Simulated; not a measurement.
Kinetic energies: the exact non-interacting value of the Kohn-Sham orbitals and orbital-free approximations, in hartree. Species: Ce4+ [Xe]; Rf3+ [Rn] 5f14 7s1; Mo [Kr] 4d5 5s1; As [Ar] 3d10 4s2 4p3; Hs+ [Rn] 5f14 6d5 7s2. All-electron calculation, non-relativistic Kohn-Sham, PBE, spin-polarised, spherical densities, point nucleus. Program: a radial shooting solver on a logarithmic mesh with Libxc functionals. Every spin shell is full or empty, so the densities are truly spherical. Functionals are evaluated on that one density, not self-consistently.

functional         Ce4+     Rf3+       Mo       As      Hs+
exact           8563.65  34334.0  3975.27  2234.14  37552.5
Thomas-Fermi     8124.8    32882   3753.8   2098.2    35984
von Weizsacker   3393.6    11124   1750.8   1067.0    12012
TF + vW           11518    44006   5504.6   3165.1    47996
TF + vW/9        8501.9    34118   3948.4   2216.7    37319
TF + vW/5        8803.6    35107   4104.0   2311.6    38386
LC94             8564.9    34349   3978.4   2233.8    37569
APBEK            8568.7    34353   3981.0   2235.6    37574
revAPBEK         8582.7    34394   3988.8   2240.7    37618
Perdew 92        8502.6    34120   3948.7   2217.0    37321
Thakkar          8505.9    34046   3955.4   2222.9    37234
Pearson          8484.1    34075   3936.9   2208.3    37273
LKT               10113    39288   4792.0   2737.3    42895
PG1              9777.3    38187   4618.9   2632.1    41706
DePristo-Kress   8549.5    34267   3973.0   2231.5    37479
Ernzerhof        8523.8    34181   3960.7   2224.8    37386

Time and hardware: 5 timed runs behind this needed 0.17 to 0.31 s of wall time each (median 0.19 s), on one thread (processor not recorded).
